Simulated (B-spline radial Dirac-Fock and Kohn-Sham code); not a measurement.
Rf⁷⁸⁺: scattering cross sections and density moments

System: rutherfordium as Rf⁷⁸⁺, configuration [Ar] 3d8 (predicted ground configuration).

Input of the calculation (task.json; shells as n, l, electrons):

```json
{"items": [{
  "Z": 104,
  "q": 78,
  "cfg": [[1, 0, 2], [2, 0, 2], [2, 1, 6], [3, 0, 2], [3, 1, 6], [3, 2, 8]],
  "A": 267,
  "rrms": 5.9532,
  "do": ["scatter"],
  "s": [0.0, 0.07, 0.08, 0.1, 0.12, 0.15, 0.18, 0.22, 0.26, 0.32, 0.39, 0.47, 0.57, 0.68, 0.83, 1.0, 1.21, 1.47, 1.78, 2.15, 2.61, 3.16, 3.82],
  "pz": [0, 0.1, 0.13, 0.18, 0.24, 0.32, 0.42, 0.56, 0.75, 1.0, 1.3, 1.8, 2.4, 3.2, 4.2, 5.6, 7.5, 10.0, 13.0, 18.0, 24.0],
  "hv_scatter": [2000, 8047.8, 10000, 17479.3, 50000, 100000, 200000, 1000000]
}]}
```

Command: `python xray_run.py task.json out`

Calculated with a radial B-spline solver, using configuration-average Dirac-Fock orbitals.

| Item | Value |
| --- | --- |
| Sum of ⟨r⟩ | 2.261 bohr |
| Sum of ⟨r²⟩ | 0.2779 bohr² |
| Sum of ⟨1/r⟩ | 768.72 per bohr |
| Langevin diamagnetic susceptibility | -0.220 × 10⁻⁶ cm³/mol |
| Lamb shielding (α²/3)Σ⟨1/r⟩ | 13650 ppm |

Coherent scattering is the Thomson cross section weighted by f₀², without anomalous dispersion; incoherent scattering is Klein-Nishina weighted by S. The Lamb formula is the non-relativistic shielding expression. Electron correlation is left out. A dash stands where the photon energy is too low for the impulse approximation behind that column.

```csv
hν (keV),coherent (b),incoherent (b),incoherent per electron (b)
2,448.8,–,–
8.0478,435.2,–,–
10,427.6,–,–
17.4793,387.6,–,–
50,188.1,–,–
100,75.96,6.801,0.262
200,26.14,7.777,0.299
1000,1.506,5.234,0.201
```

Incoherent scattering overtakes coherent scattering between 200 and 1000 keV.
